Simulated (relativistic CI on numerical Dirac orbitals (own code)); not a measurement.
# Level scheme of Es XLIV

Calculated at this level of theory: Dirac-Coulomb-Breit CI, orbitals from a KLI potential per configuration, a model potential for QED, unscaled Slater integrals (own radial code, finite nucleus).

Configuration list (outside the closed core [Ar] 3d10): 4s2 4p6 4d10 4f10, 4s2 4p6 4d9 4f11, 4s2 4p6 4d10 4f9 5s, 4s2 4p6 4d8 4f12, 4s2 4p6 4d10 4f8 5s2, 4s2 4p5 4d10 4f11, 4s2 4p4 4d10 4f12, 4s 4p6 4d10 4f11, 4s2 4p5 4d9 4f12, 4p6 4d10 4f12, 4s 4p6 4d9 4f12. Levels of other configurations are missing.

The lowest level is 4s2 4p6 4d10 4f10 5I_8, with 56 % of that term; Hund's rules for 4s2 4p6 4d10 4f10 give 5I with J = 8, in agreement.

```csv
No.,Configuration,Term,J,E (eV),%,Next component (%),Landé g
1,4s2 4p6 4d10 4f10,5I,8,0.0000,56,35 3K,1.176
2,4s2 4p6 4d10 4f10,3G,5,6.5702,47,19 5F,1.171
3,4s2 4p6 4d10 4f10,3D,2,7.5734,29,24 3P,1.180
4,4s2 4p6 4d10 4f10,3H,6,10.7743,48,25 5G,1.164
5,4s2 4p6 4d10 4f10,3F,4,12.5127,50,19 5F,1.190
6,4s2 4p6 4d10 4f10,3F,4,13.4744,37,25 1G,1.116
7,4s2 4p6 4d10 4f10,5I,7,17.4833,77,20 3K,1.134
8,4s2 4p6 4d10 4f10,1D,2,18.2985,28,20 3P,1.182
9,4s2 4p6 4d10 4f10,5I,8,21.4856,35,23 1L,1.093
10,4s2 4p6 4d10 4f10,5F,5,23.5735,37,26 3H,1.130
11,4s2 4p6 4d10 4f10,3G,4,24.0277,37,26 5F,1.060
12,4s2 4p6 4d10 4f10,5G,6,24.5704,45,25 5I,1.201
13,4s2 4p6 4d10 4f10,5F,3,25.2601,44,30 3D,1.222
14,4s2 4p6 4d10 4f10,3D,1,25.3423,53,27 5F,0.558
15,4s2 4p6 4d10 4f10,5S,2,25.6985,35,32 3F,1.305
16,4s2 4p6 4d10 4f10,3L,9,25.8610,80,20 3M,1.084
17,4s2 4p6 4d10 4f10,5G,5,27.3623,48,24 5F,1.235
18,4s2 4p6 4d10 4f10,3P,0,27.8130,55,23 5D,
19,4s2 4p6 4d10 4f10,3I,7,28.0033,47,24 3K,1.055
20,4s2 4p6 4d10 4f10,3F,3,29.1105,43,29 5G,1.037
21,4s2 4p6 4d10 4f10,5D,4,29.1344,32,14 3H,1.128
22,4s2 4p6 4d10 4f10,3M,10,29.1742,85,15 1N,1.078
23,4s2 4p6 4d10 4f10,1I,6,31.0720,30,28 3H,1.012
24,4s2 4p6 4d10 4f10,3G,5,31.7802,25,23 3I,1.014
25,4s2 4p6 4d10 4f10,5D,3,32.4442,40,35 3F,1.269
26,4s2 4p6 4d10 4f10,3H,4,33.1873,35,32 1G,0.990
27,4s2 4p6 4d10 4f10,3I,6,33.4197,28,28 3H,1.056
28,4s2 4p6 4d10 4f10,1D,2,33.4556,25,24 3P,1.100
29,4s2 4p6 4d10 4f10,1L,8,34.3360,40,34 3K,1.033
30,4s2 4p6 4d10 4f10,1K,7,36.4560,42,31 3K,1.037
31,4s2 4p6 4d10 4f10,5D,1,36.8899,44,44 3P,1.362
32,4s2 4p6 4d10 4f10,3F,2,37.2205,58,11 1D,0.857
33,4s2 4p6 4d10 4f10,1G,4,37.9664,32,28 3G,0.998
34,4s2 4p6 4d10 4f10,3G,3,37.9688,41,34 3F,0.934
35,4s2 4p6 4d10 4f10,5I,6,38.1849,57,29 3H,1.096
36,4s2 4p6 4d10 4f10,3H,5,39.5421,43,23 3G,1.037
37,4s2 4p6 4d10 4f10,5I,5,41.7073,30,26 3G,1.109
38,4s2 4p6 4d10 4f10,5I,4,42.9758,30,23 1G,0.990
39,4s2 4p6 4d10 4f10,5F,2,43.2287,63,28 1D,1.017
40,4s2 4p6 4d10 4f10,3K,8,43.3931,37,35 3M,1.024
41,4s2 4p6 4d10 4f10,3I,7,43.4618,39,25 3K,1.050
42,4s2 4p6 4d10 4f10,3G,3,44.4956,35,22 5F,1.014
43,4s2 4p6 4d10 4f10,3P,1,45.0948,49,31 5F,1.027
44,4s2 4p6 4d10 4f10,5G,4,45.4686,27,19 3F,1.145
45,4s2 4p6 4d10 4f10,3P,0,45.5228,88,10 5D,
46,4s2 4p6 4d10 4f10,5S,2,45.6390,32,21 1D,1.255
47,4s2 4p6 4d10 4f10,3M,9,46.5403,80,20 3L,1.024
48,4s2 4p6 4d10 4f10,5G,4,46.6399,36,29 3G,1.131
49,4s2 4p6 4d10 4f10,3K,6,46.6594,38,30 3I,0.978
50,4s2 4p6 4d10 4f10,3F,4,47.5724,40,34 3G,1.135
51,4s2 4p6 4d10 4f10,3H,6,48.2825,42,27 3I,1.047
52,4s2 4p6 4d10 4f10,3F,2,48.4919,31,22 3D,0.841
53,4s2 4p6 4d10 4f10,3F,3,48.5470,47,29 3G,1.014
54,4s2 4p6 4d10 4f10,1L,8,48.8253,41,30 3K,1.035
55,4s2 4p6 4d10 4f10,5D,3,48.9799,40,18 3F,1.230
56,4s2 4p6 4d10 4f10,3I,5,49.1719,39,34 3H,0.989
57,4s2 4p6 4d10 4f10,3K,7,49.5213,42,33 3L,0.982
58,4s2 4p6 4d10 4f10,3D,2,50.4771,36,27 3F,1.088
59,4s2 4p6 4d10 4f10,1I,6,51.3779,37,34 3I,1.038
60,4s2 4p6 4d10 4f10,3G,5,52.1026,29,29 3H,1.056
61,4s2 4p6 4d10 4f10,3D,1,52.1609,50,47 3P,0.982
62,4s2 4p6 4d10 4f10,3F,4,52.6587,39,37 3H,1.043
63,4s2 4p6 4d10 4f10,3H,5,53.3670,56,21 1H,1.041
64,4s2 4p6 4d10 4f10,1N,10,53.4776,85,15 3M,1.008
65,4s2 4p6 4d10 4f10,5D,2,53.6557,40,32 3P,1.331
66,4s2 4p6 4d10 4f10,3P,0,54.0143,75,21 5D,
67,4s2 4p6 4d10 4f10,3F,3,54.4597,53,33 3G,0.989
68,4s2 4p6 4d10 4f10,3K,6,55.5833,51,36 3H,1.004
69,4s2 4p6 4d10 4f10,1L,8,55.8286,49,33 3K,1.018
70,4s2 4p6 4d10 4f10,3H,4,56.2132,42,35 3G,0.929
```

Energies count from the lowest computed level.

The mean weight of the leading LS term, summed over parents, in these 70 levels is 45 %, and that of the leading jj configuration (from the same eigenvectors) 87 %, so jj coupling describes them better and the LS labels are nominal.

At this charge energies of transitions that change n are usually good to better than 1 %, and those within a shell (Δn = 0) to a few per cent.

LS names give the leading component of a level, which can be under half, so a name can repeat, a term be missing and a line seem to break the LS rules.

Run time: the calculation behind this took 1.2 s (wall time) on one thread (processor not recorded).
